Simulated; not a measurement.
In(NCMe)Cl3 (C2H3Cl3InN). Charge 0, multiplicity 1. Geometry r2SCAN-D4/def2-SVP, basis def2-TZVP.

| run | HOMO (eV) | LUMO (eV) |
| --- | --- | --- |
| A | -11.76 | 2.02 |
| B | -8.45 | -1.62 |
| C | -11.30 | 0.66 |
| D | -7.02 | -2.54 |

In the def2 sets In takes a core potential; there is no spin–orbit coupling. LC-ωPBE has ω = 0.4 bohr⁻¹.

Problem. The runs used HF, LC-ωPBE, PBE, PBE0. Estimate which is which.

Solution. A HF (100 % exact exchange); B PBE0 (25 % exact exchange); C LC-ωPBE (range-separated); D PBE (0 % exact exchange). Exact exchange lowers occupied and raises empty levels; among semilocal functionals meta-GGAs tend to open the gap a little, and such runs are hard to tell apart. The gap grows from 4.48 eV (PBE) to 13.78 eV (HF).

Run times: 4 timed runs behind this (inputs of 10 atoms) took 3.6 to 7 s of wall time each, on 4 threads of Arm Neoverse V2. Among them: LC-wPBE/def2-TZVP single point, 4 s. The hosts were shared, so the times are rough. The program was a development build.
